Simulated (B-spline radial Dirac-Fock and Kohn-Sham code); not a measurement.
# Scattering functions of W⁵⁺

System: tungsten as W⁵⁺, configuration [Xe] 4f14 5d1, inside a Watson sphere of charge -5 and radius 3 Å (a model of the Madelung potential; inside it an electron's potential energy is raised by 24.0 eV).

These are calculated numbers from a radial finite-basis atomic code; the model is Dirac-Fock orbitals of the configuration average with a finite nucleus. f₀ is the Fourier transform of the spherical electron density, S the Waller-Hartree incoherent function, and s = sin θ/λ. The electron scattering factor follows from the Mott-Bethe formula f_e = 0.023934 Å⁻¹·(Z − f₀)/s².

| s (Å⁻¹) | f₀ | S | f_e (Å) |
| --- | --- | --- | --- |
| 0 | 69.000 | 0.000 | – |
| 0.07 | 68.033 | 0.964 | 29.144 |
| 0.08 | 67.745 | 1.243 | 23.392 |
| 0.1 | 67.066 | 1.884 | 16.595 |
| 0.13 | 65.817 | 3.010 | 11.588 |
| 0.16 | 64.333 | 4.269 | 9.038 |
| 0.19 | 62.662 | 5.599 | 7.517 |
| 0.24 | 59.600 | 7.849 | 5.983 |
| 0.3 | 55.720 | 10.480 | 4.861 |
| 0.37 | 51.246 | 13.399 | 3.978 |
| 0.46 | 45.944 | 16.899 | 3.173 |
| 0.57 | 40.349 | 20.718 | 2.479 |
| 0.71 | 34.483 | 24.836 | 1.876 |
| 0.89 | 28.504 | 29.321 | 1.375 |
| 1.1 | 23.304 | 33.860 | 1.003 |
| 1.37 | 18.914 | 38.915 | 0.702 |
| 1.7 | 15.795 | 44.107 | 0.482 |
| 2.11 | 13.231 | 48.960 | 0.327 |
| 2.62 | 10.462 | 53.042 | 0.222 |
| 3.25 | 7.711 | 56.455 | 0.150 |
| 4.04 | 5.734 | 59.448 | 0.100 |
| 5.02 | 4.627 | 62.009 | 0.066 |
| 6.24 | 3.723 | 64.122 | 0.043 |

f₀ starts at the number of electrons, 69, and has fallen to half at s ≈ 0.71 Å⁻¹. The sum of ⟨r²⟩ over the electrons is 27.30 bohr². For an ion f_e diverges as s goes to zero, because of the net charge.
